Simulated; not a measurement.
Reactions of `CC1(C)CCCC1`.

Calculated with an electronic-structure code (gas phase, PBE0-D4/def2-TZVP geometries, no zero-point term in ΔE). CBS: MP2 limit from def2 TZ/QZ plus the TZ coupled-cluster correction, frozen cores. This one scheme is used for every species. DFT in def2-TZVPP. B3LYP here is the variant with VWN-RPA as its local correlation; programs differ in this. For Ge outer-core shells are correlated without core-valence functions, which leaves a few kJ/mol of doubt a bond. Scalar relativity is left out up to krypton. Each species was taken in one conformer, which may not be the lowest.

| reaction | PBE-D4 (eV) | B3LYP-D4 (eV) | RPA@PBE/def2-TZVPP (eV) | B2PLYP (eV) | CCSD(T)/CBS(def2) (eV) |
| --- | --- | --- | --- | --- | --- |
| `CC1(C)CCCC1` → `CCC1CCCC1` | 0.06 | 0.06 | 0.10 | 0.05 | 0.10 |
| `CC1(C)CCCC1` → `C[C@@H]1CCC[C@@H]1C` | 0.05 | 0.05 | 0.07 | 0.05 | 0.07 |
| `CC1(C)CCCC1` + H₂ → `CC1CCCC1` + CH₄ | -0.65 | -0.69 | -0.58 | -0.74 | -0.60 |
| `CC1(C)CCCC1` → `CC/C=C(\C)CC` | 0.57 | 0.46 | 0.70 | 0.49 | 0.66 |
| `CC1(C)CCCC1` → `C=C(CC)C(C)C` | 0.66 | 0.53 | 0.71 | 0.57 | 0.68 |
| `CC1(C)CCCC1` → `C[C@@H]1CC[C@@H](C)C1` | 0.00 | 0.00 | 0.04 | -0.01 | 0.04 |
| `CC1(C)CCCC1` + `CC1=NC1` → `CCC1=NC1` + `CC1CCCC1` | 0.07 | 0.07 | 0.10 | 0.04 | 0.11 |
| `CC1(C)CCCC1` + `[NH2][Ge]([F])([F])[F]` → `C[NH][Ge]([F])([F])[F]` + `CC1CCCC1` | 0.44 | 0.42 | 0.48 | 0.42 | 0.51 |
| `CC1(C)CCCC1` → `C1CCCCCC1` | 0.11 | 0.09 | 0.17 | 0.13 | 0.16 |
| `CC1(C)CCCC1` → `C=C(C)CC(C)C` | 0.63 | 0.50 | 0.69 | 0.54 | 0.65 |

Largest T1 diagnostic: 0.012, for `[NH2][Ge]([F])([F])[F]`.

Wall times of runs on species here (2 to 21 atoms): PBE0-D4/def2-TZVPP single point (15 runs), 0.05 to 6 s each on 2 to 4 threads, plus one NVIDIA H100 GPU for 9 of the runs; PBE0-D4/def2-TZVP vibrational analysis (6 runs), 0.15 s to 3.8 min each on 2 to 4 threads. They ran on various AMD EPYC, Arm Neoverse and Intel Xeon processors (where recorded). Some hosts and some GPUs were shared, so the times are rough. The program was a development build.
